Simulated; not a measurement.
The fermium ion Fm20+, 80 electrons, occupied as [Hg]. Calculated with a radial shooting solver on a logarithmic mesh with Libxc functionals: Dirac Kohn-Sham, PBE, spin-unpolarised, spherical densities, point nucleus.

Normalised radial functions P(r) = r R(r) (large component), r in bohr:

r	4f7/2	5p3/2	5d5/2
0.0006627	0.0000	0.0021	0.0000
0.001005	0.0000	0.0046	0.0000
0.001523	0.0000	0.0096	0.0001
0.002309	0.0000	0.0201	0.0003
0.0035	0.0000	0.0409	0.0009
0.005305	0.0000	0.0808	0.0028
0.008042	0.0002	0.1515	0.0086
0.01219	0.0011	0.2622	0.0252
0.01848	0.0049	0.3970	0.0690
0.02801	0.0204	0.4721	0.1699
0.04246	0.0765	0.3124	0.3547
0.06437	0.2480	-0.1905	0.5647
0.09758	0.6585	-0.6397	0.5253
0.1479	1.3309	-0.1722	-0.0873
0.2242	1.8758	0.8384	-0.8075
0.3399	1.6605	0.3064	-0.3294
0.5152	0.8090	-1.3019	1.0755
0.781	0.1761	-1.2275	1.3054
1.184	0.0120	-0.2890	0.4442
1.795	0.0001	-0.0138	0.0366
2.721	0.0000	-0.0001	0.0004

4f7/2: eigenvalue -1007.3 eV, 0 radial nodes, <r> = 0.305 bohr, 90 % of the charge inside 0.467 bohr. 5p3/2: eigenvalue -686.04 eV, 3 radial nodes at r = 0.0563, 0.158, 0.367 bohr, <r> = 0.640 bohr, 90 % of the charge inside 0.901 bohr. 5d5/2: eigenvalue -549.13 eV, 2 radial nodes at r = 0.142, 0.376 bohr, <r> = 0.698 bohr, 90 % of the charge inside 0.995 bohr.

Cost: the run behind this took 0.19 s on one thread (processor not recorded).
